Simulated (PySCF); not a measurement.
Correlation energy of Au⁺ (gold, charge +1)

[Xe] 4f14 5d9 6s1, high-spin 3D determinant (an excited configuration). Computed with PySCF 2.14 in def2-QZVPPD with the def2 core potential (60 electrons) (7s5p4d4f2g, 88 functions), with scalar relativity through the core potential. Frozen: 5s2 5p6; 10 electrons correlated.

```json
{"level": "CCSD", "correlation energy (mhartree)": "-300.13"}
{"level": "(T)", "correlation energy (mhartree)": "-11.22"}
{"level": "CCSD(T)", "correlation energy (mhartree)": "-311.35"}
```

Diagnostics: T1 = 0.0082, D1 = 0.0308, largest double amplitude 0.016.

Spin-orbit coupling, absent here, splits the open shell strongly.

Cost of the coupled-cluster step: of the order of 30 core-seconds, for 10 correlated electrons.
